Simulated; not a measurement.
Task: Md2+, 99 electrons, occupied as [Rn] 5f11.5 7s1 7p0.5 (fractional occupations, a model configuration). All-electron calculation, Dirac Kohn-Sham, BLYP, spin-unpolarised, spherical densities, point nucleus; open shells fill j = l - 1/2 first. Program: a radial shooting solver on a logarithmic mesh with Libxc functionals.

Spin-orbit splittings of the eigenvalues, e(l+1/2) - e(l-1/2), with zeta = 2 splitting/(2l+1) and mean radii in bohr:

shell  occ.  splitting (eV)  zeta (eV)  <r> j=l-1/2  <r> j=l+1/2
2p        6            6171       4114      0.03875      0.05031
3p        6            1457      971.2       0.1188       0.1394
3d       10           277.0      110.8       0.1196       0.1255
4p        6           397.3      264.9       0.2711       0.3104
4d       10           69.93      27.97       0.3037       0.3149
4f       14           19.54      5.584       0.2971       0.3024
5p        6           104.0      69.36       0.5720       0.6539
5d       10           15.34      6.137       0.7123       0.7399
5f     11.5           2.312     0.6606        1.010        1.041
6p        6               ?          ?        1.339        1.594
7p      0.5           2.191      1.461        3.527        4.061

Estimate the 6p splitting.

Result: 16.99 eV (zeta = 11.33 eV).

Timing: the calculation behind this needed 0.25 s (wall time) on one thread (processor not recorded).
